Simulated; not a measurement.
Geometry optimisation, DFT PBE, scalar-relativistic, plane waves, PAW.

Input file:

```yaml
crystal:
  lattice:
    - [7.74, 0.0, 0.0]
    - [-3.87, 6.703037, 0.0]
    - [0.0, 0.0, 15.9]
  atoms:
    - { symbol: Sn, position: [0.0, 0.0, 0.1540881] }
    - { symbol: Se, position: [0.3333333, 0.1666667, 0.245283] }
    - { symbol: Se, position: [0.1666667, 0.3333333, 0.0628931] }
    - { symbol: Sn, position: [0.0, 0.5, 0.1540881] }
    - { symbol: Se, position: [0.3333333, 0.6666667, 0.245283] }
    - { symbol: Se, position: [0.1666667, 0.8333333, 0.0628931] }
    - { symbol: Sn, position: [0.5, 0.0, 0.1540881] }
    - { symbol: Se, position: [0.8333333, 0.1666667, 0.245283] }
    - { symbol: Se, position: [0.6666667, 0.3333333, 0.0628931] }
    - { symbol: Sn, position: [0.5, 0.5, 0.1540881] }
    - { symbol: Se, position: [0.8333333, 0.6666667, 0.245283] }
    - { symbol: Se, position: [0.6666667, 0.8333333, 0.0628931] }
    - { symbol: C, position: [0.3136093, 0.4345791, 0.3974843] }
    - { symbol: H, position: [0.1700878, 0.3152778, 0.3748428] }
    - { symbol: H, position: [0.4335005, 0.4111267, 0.3748428] }
    - { symbol: H, position: [0.3386331, 0.5784912, 0.3748428] }
    - { symbol: H, position: [0.3136093, 0.4345791, 0.4660377] }
basis:
  ecutwfc: 420.0
kpoints:
  mp_grid: { grid: [2, 2, 1] }
hamiltonian:
  xc: pbe
scf:
  occupations: { method: gaussian, width: 0.02 }
  lower_state_search: "off"
relax:
  f_tol: 0.03
  max_steps: 60
  adjacent_minimum: "off"
```

Run as:

```bash
$ dft run input.yaml --threads 4 --pin off --max-ram 10240MiB --backend cpu --events-out ev --progress --plain --runs-dir out
```

Where does it end, and by what steps?

It converged. The force dipped under the threshold on the way, but the program's further checks kept it going. Limits of this set-up: slab without dipole correction, no dispersion correction for a molecule that may bind weakly. After 11 steps the energy has fallen by 1.363 eV; H16 moved furthest, 1.45 Å.

```json
{"step": "0", "energy less start (eV)": "0.0000", "largest force component (eV/Å)": "1.391", "accepted": "yes"}
{"step": "1", "energy less start (eV)": "-0.8146", "largest force component (eV/Å)": "0.402", "accepted": "yes"}
{"step": "2", "energy less start (eV)": "-1.0633", "largest force component (eV/Å)": "0.226", "accepted": "yes"}
{"step": "3", "energy less start (eV)": "-1.1971", "largest force component (eV/Å)": "0.173", "accepted": "yes"}
{"step": "4", "energy less start (eV)": "-1.2934", "largest force component (eV/Å)": "0.062", "accepted": "yes"}
{"step": "5", "energy less start (eV)": "-1.3364", "largest force component (eV/Å)": "0.032", "accepted": "yes"}
{"step": "6", "energy less start (eV)": "-1.3520", "largest force component (eV/Å)": "0.026", "accepted": "yes"}
{"step": "7", "energy less start (eV)": "-1.3605", "largest force component (eV/Å)": "0.076", "accepted": "yes"}
{"step": "8", "energy less start (eV)": "-1.3548", "largest force component (eV/Å)": "0.714", "accepted": "no"}
{"step": "9", "energy less start (eV)": "-1.3625", "largest force component (eV/Å)": "0.016", "accepted": "yes"}
{"step": "10", "energy less start (eV)": "-1.3630", "largest force component (eV/Å)": "0.025", "accepted": "yes"}
{"step": "11", "energy less start (eV)": "-1.3630", "largest force component (eV/Å)": "0.022", "accepted": "yes"}
```

```xyz
17
Lattice="7.7400 0.0000 0.0000 -3.8700 6.7030 0.0000 0.0000 0.0000 15.9000" Properties=species:S:1:pos:R:3
Sn 0.027 0.056 1.947
Se 1.964 1.174 3.534
Se 0.028 2.291 0.356
Sn -1.904 3.409 1.949
Se 0.029 4.527 3.542
Se -1.906 5.643 0.358
Sn 3.901 0.054 1.950
Se 5.835 1.175 3.541
Se 3.899 2.290 0.361
Sn 1.962 3.411 1.944
Se 3.899 4.525 3.537
Se 1.964 5.643 0.353
C 0.677 2.778 7.528
H -0.017 2.134 6.977
H 1.691 2.639 7.138
H 0.379 3.825 7.405
H 0.655 2.514 8.591
```

Run time: 58 s on 4 threads of Intel(R) Xeon(R) Platinum 8488C (Sapphire Rapids), on a shared host, peak memory 2 GiB.
